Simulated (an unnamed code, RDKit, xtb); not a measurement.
System: sulfur difluoride, SF2, net charge 0, singlet state. SMILES: FSF

Atoms: F1, S2, F3. Bonds: F1-S2, S2-F3.

Optimised bond lengths (Å) and angles (degrees) at several levels: GFN-FF with xtb; MMFF94 with RDKit; UFF with RDKit; GFN2-xTB with xtb; PBE/def2-TZVP with the unnamed code; r2SCAN/def2-TZVP with the unnamed code; wB97X-V/def2-TZVP with the unnamed code.

```csv
coordinate,GFN-FF,MMFF94,UFF,GFN2-xTB,PBE/def2-TZVP,r2SCAN/def2-TZVP,wB97X-V/def2-TZVP
F1-S2,1.520,___,1.710,1.633,1.620,1.602,1.593
S2-F3,1.520,___,1.710,1.633,1.620,1.602,1.593
F1-S2-F3,96.9,___,92.1,97.4,99.4,98.7,98.4
```

Question: Complete the blanks.

Answer: 
- F1-S2, MMFF94: 1.594
- S2-F3, MMFF94: 1.594
- F1-S2-F3, MMFF94: 97.9
